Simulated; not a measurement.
The structure below was handed to an optimiser as a first guess. CH2(SiH3)2, start shape: square pyramidal with the centre at the apex.

```xyz
11

C     -0.6547    -0.6547     0.7764
Si     1.0544    -0.6547    -0.0206
H      2.0918    -0.6547     1.0350
H      1.2074    -1.8629    -0.8615
H      1.2074     0.5535    -0.8615
Si    -0.6547     1.0544    -0.0206
H     -0.6547     0.9126    -1.4937
H     -1.8629     1.7970     0.4028
H      0.5535     1.7970     0.4028
H     -1.6327    -0.6547     0.3204
H     -0.6547    -1.6327     0.3204
```
Charge 0, spin multiplicity 1.

The numbers are results of PBE/def2-TZVP, restricted as run, not measurements.

After 22 energy evaluations the energy has fallen by 375.6 kJ/mol and the intended bonds are there, in a shape that is tetrahedral. The end point (C2v): minimum.

Final distances C1–Si2 1.885 Å, C1–Si6 1.885 Å, C1–H10 1.102 Å, C1–H11 1.102 Å; angles at C1 107, 109, 109, 109, 109, 115°.

Bonds are judged by distance (1.2 times the sum of covalent radii, 1.32 for bridging hydrogen, 1.5 where pieces are held stiffly; atoms across a flat four-ring of two O, N, S or halogen bridges, and doubly bridged s-block atoms, are not joined).
